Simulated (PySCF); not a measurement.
## A survey of 19F NMR shifts

[PySCF 2.14.0 with density-fitted response routines: geometry: GFN2-xTB; PBE0/pcSseg-1 with gauge-including orbitals; equivalent nuclei averaged; one conformer; relativity neglected; in vacuum]

Shieldings were converted by a linear fit to measured shifts: 19F (scatter 6.0 ppm rms, 7.0 ppm with the 5 outliers that the fit left out vs CFCl3, solution or neat liquid, with a term for F on sp3 carbon). A few per cent of atoms miss by over 2 rms, more outside the fitted compound classes.

Give the 19F shifts of `COC[C@@H](CF)OC`, `CO[C@](C)(F)C(F)(F)F`, `FC[C@H](F)COC(F)F`, `FCO[C@@H](F)CC(F)F`, `O[C@@H](CF)CC(F)(F)F`, `C=C/C(=C/F)[SiH2][SiH2][SiH2][SiH3]`.

Results:


```
                                                   compound                           environment  δ (ppm)
                                            COC[C@@H](CF)OC             fluorine on an sp3 carbon   -216.7
 [CH3:1][O:2][C@:3]([CH3:4])([F:5])[C:6]([F:7])([F:8])[F:9]  F7/8/9: fluorine of a CF3 group (×3)    -77.2
 [CH3:1][O:2][C@:3]([CH3:4])([F:5])[C:6]([F:7])([F:8])[F:9]         F5: fluorine on an sp3 carbon   -135.4
   [F:1][CH2:2][C@H:3]([F:4])[CH2:5][O:6][CH:7]([F:8])[F:9]           F8: fluorine of a CF2 group    -73.5
   [F:1][CH2:2][C@H:3]([F:4])[CH2:5][O:6][CH:7]([F:8])[F:9]           F9: fluorine of a CF2 group    -79.5
   [F:1][CH2:2][C@H:3]([F:4])[CH2:5][O:6][CH:7]([F:8])[F:9]         F4: fluorine on an sp3 carbon   -199.8
   [F:1][CH2:2][C@H:3]([F:4])[CH2:5][O:6][CH:7]([F:8])[F:9]         F1: fluorine on an sp3 carbon   -233.2
  [F:1][CH2:2][O:3][C@@H:4]([F:5])[CH2:6][CH:7]([F:8])[F:9]           F9: fluorine of a CF2 group   -118.8
  [F:1][CH2:2][O:3][C@@H:4]([F:5])[CH2:6][CH:7]([F:8])[F:9]           F8: fluorine of a CF2 group   -120.7
  [F:1][CH2:2][O:3][C@@H:4]([F:5])[CH2:6][CH:7]([F:8])[F:9]         F5: fluorine on an sp3 carbon   -149.2
  [F:1][CH2:2][O:3][C@@H:4]([F:5])[CH2:6][CH:7]([F:8])[F:9]         F1: fluorine on an sp3 carbon   -164.1
[OH:1][C@@H:2]([CH2:3][F:4])[CH2:5][C:6]([F:7])([F:8])[F:9]  F7/8/9: fluorine of a CF3 group (×3)    -65.8
[OH:1][C@@H:2]([CH2:3][F:4])[CH2:5][C:6]([F:7])([F:8])[F:9]         F4: fluorine on an sp3 carbon   -229.9
                        C=C/C(=C/F)[SiH2][SiH2][SiH2][SiH3]                      vinylic fluorine    -94.8
```

Time and hardware: 6 timed runs behind this (PBE0/pcSseg-1 NMR shielding; inputs of 15 to 22 atoms) took 20 s to 2.4 min of wall time each (median 47 s), on one thread of various Arm Neoverse and Intel Xeon processors. The hosts were shared, so the times are rough.
